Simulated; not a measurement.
Reaction (substitution at a C–C bond): `C/C=[C](\N)[AlH2]` + `C[SiH](N)O` → `CN[SiH](C)O` + `C=[C](N)[AlH2]`

Gas-phase electronic energies from the program, PBE0-D4/def2-TZVP geometries. CCSD(T)/CBS adds triple-zeta CCSD(T) − MP2 to the extrapolated MP2 energy (def2 sets, frozen cores). DFT in def2-TZVPP. B3LYP here is the variant with VWN-RPA as its local correlation; programs differ in this. HSE06 is defined as in plane-wave codes. One conformer a species, not always the lowest.

| level | ΔE (kcal/mol) | difference from CCSD(T)/CBS |
| --- | --- | --- |
| LDA (SPW92) | 12.4 | 0.6 |
| revPBE-D4 | 11.1 | -0.7 |
| BLYP-D4 | 10.4 | -1.4 |
| r2SCAN-D4 | 11.9 | 0.1 |
| B97M-V | 12.0 | 0.2 |
| PBE0-D4 | 11.4 | -0.4 |
| r2SCANh-D4 | 11.9 | 0.1 |
| r2SCAN0-D4 | 11.8 | 0.0 |
| HSE06-D4 | 11.4 | -0.4 |
| BHLYP-D4 | 10.4 | -1.4 |
| CAM-B3LYP-D4 | 10.6 | -1.2 |
| B2PLYP | 11.2 | -0.6 |
| PBE-QIDH | 11.9 | 0.1 |
| PBE | 11.4 | -0.4 |
| revPBE | 10.9 | -0.9 |
| BLYP | 10.4 | -1.4 |
| r2SCAN | 11.9 | 0.1 |
| PBE0 | 11.5 | -0.3 |
| B3LYP | 10.6 | -1.2 |
| r2SCANh | 11.9 | 0.1 |
| r2SCAN0 | 11.9 | 0.1 |
| HSE06 | 11.5 | -0.3 |
| BHLYP | 10.5 | -1.3 |
| CAM-B3LYP | 10.7 | -1.1 |
| LC-ωPBE | 11.2 | -0.6 |
| RPA@PBE/def2-TZVPP | 10.2 | -1.6 |
| HF/def2-SVP | 7.6 | -4.2 |
| MP2/def2-SVP | 10.6 | -1.2 |
| CCSD/def2-SVP | 9.1 | -2.7 |
| CCSD(T)/def2-SVP | 9.3 | -2.5 |
| HF/def2-TZVPP | 9.3 | -2.5 |
| MP2/def2-TZVPP | 12.5 | 0.7 |
| SCS-MP2/def2-TZVPP | 11.4 | -0.4 |
| CCSD/def2-TZVPP | 11.1 | -0.7 |
| CCSD(T)/def2-TZVPP | 11.4 | -0.4 |
| HF/def2-QZVPP | 9.4 | -2.4 |
| MP2/def2-QZVPP | 12.8 | 1.0 |
| SCS-MP2/def2-QZVPP | 11.7 | -0.1 |
| HF/CBS(def2) | 9.4 | -2.4 |
| MP2/CBS(def2) | 12.9 | 1.1 |
| CCSD(T)/CBS | 11.8 | 0 |

Largest T1 diagnostic among the species: 0.012.

In def2-TZVPP, CCSD(T) changes the Hartree–Fock value by +2.1 kcal/mol (the triples alone add +0.3 kcal/mol) and MP2 changes it by +3.2 kcal/mol. At CCSD(T), def2-SVP lies −2.5 kcal/mol from the extrapolated value and def2-TZVPP −0.4 kcal/mol. Leaving LDA and LC-ωPBE aside and taking each functional with its dispersion term where it has one, the values spread over 1.7 kcal/mol, from BLYP-D4 to B97M-V. LDA lies +1.0 kcal/mol from PBE without D4.

CCSD(T)/CBS has its own doubt, a few kJ/mol and more with outer-core shells, so smaller differences from it don't rank the levels.

Wall-clock times of runs on species here (10 to 14 atoms): BLYP-D4/def2-TZVPP single point (4 runs), 2.5 to 2.7 s each; LC-wPBE/def2-TZVPP single point (3 runs), 2.9 to 3.3 s each; CAM-B3LYP-D4/def2-TZVPP single point (4 runs), 3.7 to 4.6 s each; r2SCAN0-D4/def2-TZVPP single point (4 runs), 5.5 to 7 s each; MP2/def2-QZVPP single point (4 runs), 25 to 35 s each; PBE0-D4/def2-TZVP vibrational analysis (4 runs), 2.5 to 3.7 min each. They ran on 2 to 4 threads of Arm Neoverse V1 or Arm Neoverse V2 (where recorded). Some hosts were shared, so the times are rough. The program was a development build.
